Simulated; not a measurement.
The gradient vanishes at this geometry of TiCl2(OSiH3) (point group C2v).

```xyz
8

Ti     1.8678    -0.0622     0.0000
Cl     3.0020     1.8375     0.0000
Cl     2.8745    -2.0324     0.0000
O      0.0845    -0.0028     0.0000
Si    -1.6057     0.0532     0.0000
H     -3.1356     0.1042     0.0000
H     -1.4941     1.5568     0.0000
H     -1.5933    -1.4544     0.0000
```
Charge 0, spin multiplicity 2.

Minimum or saddle, according to PBE0/def2-TZVP, unrestricted?

Saddle of order 2, 1101i, 90i cm⁻¹. Vibrational wavenumbers (cm⁻¹): 1101i, 90i, 37, 50, 96, 118 (the lowest ones). The lowest imaginary mode moves mainly H6, H7, H8. Stepping along it and relaxing lowers the energy by 67.2 kcal/mol: the bonds are kept (that point against this one: H–Si 1.48 against 1.51/1.53 Å; sorted bond angles differing by up to 71°, as the planar silicon becomes tetrahedral), and the point group is then Cs (very flat minimum (lowest mode 6i cm⁻¹; its symmetry is not resolved)). At the final point <S²> = 0.75. The multiplicity was held at 2; other spin states were not compared, and one may lie lower.
